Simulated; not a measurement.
Isolated molecules relaxed with PBE0-D4/def2-TZVP; ΔE leaves out vibrations. CBS: MP2 limit from def2 TZ/QZ plus the TZ coupled-cluster correction, frozen cores. This one scheme is used for every species. DFT in def2-TZVPP. B3LYP here is the variant with VWN-RPA as its local correlation; programs differ in this. Each species was taken in one conformer, which may not be the lowest.

`N[Si]1(F)CN1` + CH₄ → `C[Si]1(F)CN1` + NH₃  (formal exchange of groups at the Si–N bond)

`N[Si]1(F)CN1`:

Cartesian coordinates in Å:
```
N 1.037 1.192 0.986
Si 0.252 -0.185 0.424
F 0.769 -1.359 1.369
C -0.381 -0.654 -1.213
N -1.304 -0.083 -0.144
H 0.823 2.110 0.637
H 1.888 1.149 1.519
H -0.326 -0.057 -2.122
H -0.506 -1.717 -1.427
H -2.251 -0.396 -0.030
```

CH₄:

Z-matrix (Å, degrees):
```
C
H 1 1.090
H 1 1.090 2 109.5
H 1 1.090 2 109.5 3 -120.0
H 1 1.090 2 109.5 3 120.0
```

`C[Si]1(F)CN1`:

```xyz
11

C     0.530   -0.167    1.607
Si    0.572   -0.041   -0.234
F     2.097   -0.085   -0.694
C    -0.722    0.728   -1.251
N    -0.537   -0.775   -1.264
H     1.134    0.618    2.066
H    -0.496   -0.074    1.965
H     0.927   -1.131    1.934
H    -0.551    1.201   -2.216
H    -1.620    1.103   -0.758
H    -1.334   -1.378   -1.155
```

NH₃:

```xyz
4

N    -0.080    0.035    0.268
H     0.369    0.864   -0.102
H     0.578   -0.728    0.170
H    -0.867   -0.171   -0.336
```

```tsv
level	ΔE (kJ/mol)	difference from CCSD(T)/CBS
PBE0-D4	61.6	-3.7
B3LYP-D4	67.9	2.6
ωB97X-V	65.6	0.3
ωB97M-V	65.4	0.1
B2PLYP	68.6	3.3
PBE	57.6	-7.7
r2SCAN	66.0	0.7
PBE0	61.9	-3.4
MP2/def2-TZVPP	67.1	1.8
SCS-MP2/def2-TZVPP	69.1	3.8
CCSD/def2-TZVPP	67.3	2.0
CCSD(T)/def2-TZVPP	65.3	0.0
MP2/def2-QZVPP	67.3	2.0
SCS-MP2/def2-QZVPP	69.3	4.0
HF/CBS(def2)	79.5	14.2
CCSD/CBS(def2)	67.4	2.1
CCSD(T)/CBS	65.3	0
```

Largest T1 diagnostic among the species: 0.011.

From PBE to PBE0 (25 % exact exchange), in def2-TZVPP and without D4, ΔE moves by +4.3 kJ/mol. In def2-TZVPP, CCSD(T) changes the Hartree–Fock value by −13.9 kJ/mol (the triples alone add −2.0 kJ/mol) and MP2 changes it by −12.1 kJ/mol.

CCSD(T)/CBS has its own doubt, a few kJ/mol and more with outer-core shells, so smaller differences from it don't rank the levels.

Wall-clock times of runs on species here (4 to 11 atoms): PBE0-D4/def2-TZVPP single point (4 runs), 0.25 to 2.2 s each on 2 to 4 threads; B3LYP-D4/def2-TZVPP single point (4 runs), 0.4 to 3.5 s each on 2 to 4 threads; wB97M-V/def2-TZVPP single point (4 runs), 0.9 to 9 s each on 2 to 4 threads; CCSD(T)/def2-QZVPP single point (2 runs), 4.8 to 10 s each on 2 threads; PBE0-D4/def2-TZVP relaxation (4 runs), 0.85 to 28 s each on 2 to 4 threads; CCSD(T)/def2-TZVPP single point (4 runs), 0.55 s to 2 min each on 2 to 4 threads. They ran on various AMD EPYC, Arm Neoverse and Intel Xeon processors (where recorded). Some hosts were shared, so the times are rough. The program was a development build.
